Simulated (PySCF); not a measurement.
Intended: OSn, charge -1, doublet, geometry from GFN2-xTB (such geometries of metal compounds can be far from the true shape) (a state made from the parent by changing its charge; the spin is typed, not shown lowest) (core potentials on Sn) (in this run its highest filled SCF level lies above zero, so its values depend strongly on the basis, on diffuse functions most of all), PySCF with M06L/def2-TZVP.

Input for PySCF:
```python
from pyscf import gto, scf, dft

mol = gto.M(
    atom='''
Sn   -0.00000000   -0.00000000   -0.26680008
O     0.00000000    0.00000000    1.66750052
''',
    basis='def2-tzvp',
    ecp={'Sn': 'def2-tzvp'},
    charge=-1,
    spin=1,
    verbose=4,
)

mf = dft.UKS(mol)
mf.xc = 'm06l'
mf.max_cycles = 200
mf.conv_tol = 1e-2
mf.kernel()
```

Output, abridged:

```
PySCF version 2.14.0

[INPUT] verbose = 4
[INPUT] num. atoms = 2
[INPUT] num. electrons = 31
[INPUT] charge = -1
[INPUT] spin (= nelec alpha-beta = 2S) = 1
[INPUT] symmetry False subgroup None
[INPUT] Mole.unit = angstrom
[INPUT] Symbol           X                Y                Z      unit          X                Y                Z       unit  Magmom
[INPUT]  1 Sn     0.000000000000   0.000000000000  -0.266800080000 AA    0.000000000000   0.000000000000  -0.504179081212 Bohr   0.0
[INPUT]  2 O      0.000000000000   0.000000000000   1.667500520000 AA    0.000000000000   0.000000000000   3.151119295370 Bohr   0.0

nuclear repulsion = 48.1492840988211
number of shells = 27
number of NR pGTOs = 137
number of NR cGTOs = 81
basis = def2-tzvp
ecp = {'Sn': 'def2-tzvp'}

******** <class 'pyscf.dft.uks.UKS'> ********
method = UKS
initial guess = minao
damping factor = 0
level_shift factor = 0
DIIS = <class 'pyscf.scf.diis.CDIIS'>
diis_start_cycle = 1
diis_space = 8
diis_damp = 0
SCF conv_tol = 0.01
SCF conv_tol_grad = None
SCF max_cycles = 50
direct_scf = True
direct_scf_tol = 1e-13
number electrons alpha = 16  beta = 15
XC library pyscf.dft.libxc version 7.1.2
    S. Lehtola, C. Steigemann, M. J. T. Oliveira, and M. A. L. Marques,  SoftwareX 7, 1–5 (2018)
XC functionals = m06l
    Y. Zhao and D. G. Truhlar,  J. Chem. Phys. 125, 194101 (2006)
    Y. Zhao and D. G. Truhlar,  J. Chem. Phys. 125, 194101 (2006)
    Y. Zhao and D. G. Truhlar,  Theor. Chem. Acc. 120, 215 (2008)
radial grids:
    Treutler-Ahlrichs [JCP 102, 346 (1995); DOI:10.1063/1.469408] (M4) radial grids

becke partition: Becke, JCP 88, 2547 (1988); DOI:10.1063/1.454033
pruning grids: <function nwchem_prune>
grids dens level: 3
symmetrized grids: False
atomic radii adjust function: <function treutler_atomic_radii_adjust>
small_rho_cutoff = 0
<class 'pyscf.dft.uks.UKS'> does not have attributes  max_cycles
Set gradient conv threshold to 0.1
tot grids = 36040
init E= -252.974279826549

cycle= 1 E= -288.69205551541  delta_E= -35.7  |g|= 1.65  |ddm|= 21.2
cycle= 2 E= -286.498453855695  delta_E= 2.19  |g|= 2.96  |ddm|= 6.75
cycle= 3 E= -289.068436155844  delta_E= -2.57  |g|= 1.17  |ddm|= 4.35
cycle= 4 E= -289.596249016842  delta_E= -0.528  |g|= 0.523  |ddm|= 1.02
cycle= 5 E= -289.70328272564  delta_E= -0.107  |g|= 0.0761  |ddm|= 0.499
cycle= 6 E= -289.703082159924  delta_E= 0.000201  |g|= 0.0789  |ddm|= 0.199
Extra cycle  E= -289.644724747515  delta_E= 0.0584  |g|= 0.361  |ddm|= 0.278
converged SCF energy = -289.644724747515  <S^2> = 0.75404607  2S+1 = 2.004042
```

Problem. Find the mistake and give the fix.

Solution. mf.max_cycles is no attribute (max_cycle is), and conv_tol is loose. The run ends without an error, but with the wrong result: -289.64472 Eh against -289.70606 Eh for the correct input (38.49 kcal/mol). Mend: drop both lines.
```diff
 mf.xc = 'm06l'
-mf.max_cycles = 200
-mf.conv_tol = 1e-2
 mf.kernel()
```
